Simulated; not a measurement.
All-electron atom: the plutonium ion Pu2+ in [Rn] 5f6. Method: scalar-relativistic Kohn-Sham, LDA (Slater exchange, VWN5 correlation), spin-polarised, spherical densities, finite nucleus; open shells are filled with parallel spins first (spin-orbit coupling, left out, can overturn this in heavy ions); Fermi nuclear charge, rms radius 5.8948 fm; computed with a radial shooting solver on a logarithmic mesh with Libxc functionals.

Normalised radial functions P(r) = r R(r), r in bohr:

r           6s up  6p down  5f down
0.002701   0.1193   0.0109   0.0000
0.003603   0.1303   0.0170   0.0000
0.004844   0.1350   0.0266   0.0000
0.006512   0.1282   0.0408   0.0000
0.008755   0.1034   0.0610   0.0001
0.01177    0.0550   0.0878   0.0002
0.0157    -0.0161   0.1185   0.0007
0.02111   -0.1045   0.1484   0.0019
0.02838   -0.1805   0.1618   0.0051
0.03816   -0.1968   0.1362   0.0131
0.0513    -0.1063   0.0512   0.0318
0.06897    0.0851  -0.0854   0.0713
0.09199    0.2585  -0.2035   0.1418
0.1237     0.2329  -0.1934   0.2520
0.1663    -0.0700   0.0116   0.3765
0.2236    -0.3735   0.2657   0.4426
0.3006    -0.2377   0.2595   0.3489
0.4041     0.3027  -0.1040   0.0462
0.539      0.5645  -0.4403  -0.3730
0.7246     0.0839  -0.2953  -0.7427
0.9743    -0.7054   0.2944  -0.8869
1.31      -1.0211   0.7944  -0.8021
1.761     -0.7457   0.8502  -0.6009
2.368     -0.3250   0.5680  -0.3880
3.158     -0.0862   0.2538  -0.2173
4.246     -0.0115   0.0678  -0.0960
5.708     -0.0007   0.0097  -0.0308

6s up: eigenvalue -63.679 eV, 5 radial nodes at r = 0.0148, 0.0612, 0.157, 0.346, 0.748 bohr, <r> = 1.41 bohr, 90 % of the charge inside 2.01 bohr. 6p down: eigenvalue -34.498 eV, 4 radial nodes at r = 0.0578, 0.164, 0.377, 0.851 bohr, <r> = 1.78 bohr, 90 % of the charge inside 2.58 bohr. 5f down (empty): eigenvalue -13.567 eV, 1 radial node at r = 0.418 bohr, <r> = 1.43 bohr, 90 % of the charge inside 2.38 bohr.

Cost: the run behind this took 0.58 s of wall time on one thread (processor not recorded).
